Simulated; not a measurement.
Cost and result up the ladder for the cluster B₂C₃ (the lowest singlet isomer of a short search) (5 atoms). Charge 0, multiplicity 1. Geometry: r2SCAN-D4/def2-SVP.

Cartesian coordinates in Å:
```
B 0.4300 0.7870 -0.7572
B 0.6181 -0.8794 -0.4714
C -0.1774 -1.3103 0.6125
C -0.4775 1.3681 0.1551
C -0.3933 0.0347 0.4610
```

The program on 2 threads of Arm Neoverse V1 on a shared host. Times are rough, and most runs start from the orbitals of an earlier one. ωB97M-V/def2-TZVP serves as the yardstick here, not as an exact answer. Differences are given only for rows in sets of like size (and for xTB, whose basis is part of the method), since another set adds its own error. Binding counts from free atoms at the same level (B doublet, C triplet; other spins of the atoms weren't run), without zero-point energy or a counterpoise term.

HSE06 is defined as in plane-wave codes, on full-range PBE exchange. Correlated methods freeze 5 core orbitals. The structure comes from a short search, and lower isomers may exist.

Run but left out: PBE0-D4/def2-TZVP, B2PLYP/def2-TZVP, PBE-QIDH/def2-TZVP (restricted singlet, unstable towards broken spin symmetry).

Correlated methods converge slowly with the basis (MP2 moves by 0.09 eV from def2-TZVP to def2-QZVPP here).

```tsv
level	functions	binding energy per atom (eV)	difference from ωB97M-V/def2-TZVP (eV)	remarks
PBE-D4/def2-TZVP (with forces)	155	5.06	0.48	–
CCSD(T)/def2-TZVPD	185	4.43	-0.16	large T1 (0.034), restricted SCF unstable
PBE0-D4/def2-SVP	70	4.87	–	–
CAM-B3LYP-D4/def2-TZVP	155	4.51	-0.08	–
MP2/def2-QZVPP	285	4.88	–	restricted SCF unstable
LDA (SPW92)/def2-TZVP	155	5.74	1.16	–
PBE0-D4/def2-TZVPD	185	4.77	0.19	–
r2SCAN-D4/def2-TZVPD	185	4.77	0.18	–
HSE06-D4/def2-TZVP	155	4.78	0.20	–
ωB97X-V/def2-TZVP	155	4.51	-0.08	–
r2SCANh-D4/def2-TZVP	155	4.67	0.09	–
ωB97M-V/def2-TZVP	155	4.59	0.00	–
PBE-D4/def2-SVP	70	5.16	–	–
B97M-V/def2-TZVP	155	4.75	0.16	–
```

Q: Estimate how long each takes.

A: PBE-D4/def2-SVP 0.65 s; PBE0-D4/def2-SVP 0.75 s; LDA (SPW92)/def2-TZVP 0.85 s; PBE-D4/def2-TZVP (with forces) 1.8 s; HSE06-D4/def2-TZVP 1.9 s; CAM-B3LYP-D4/def2-TZVP 2.2 s; PBE0-D4/def2-TZVPD 2.4 s; r2SCANh-D4/def2-TZVP 3.3 s; r2SCAN-D4/def2-TZVPD 3.9 s; B97M-V/def2-TZVP 5.5 s; ωB97X-V/def2-TZVP 5.5 s; ωB97M-V/def2-TZVP 6 s; MP2/def2-QZVPP 21 s; CCSD(T)/def2-TZVPD 48 s. On shared hardware such times vary by a factor of up to 3.
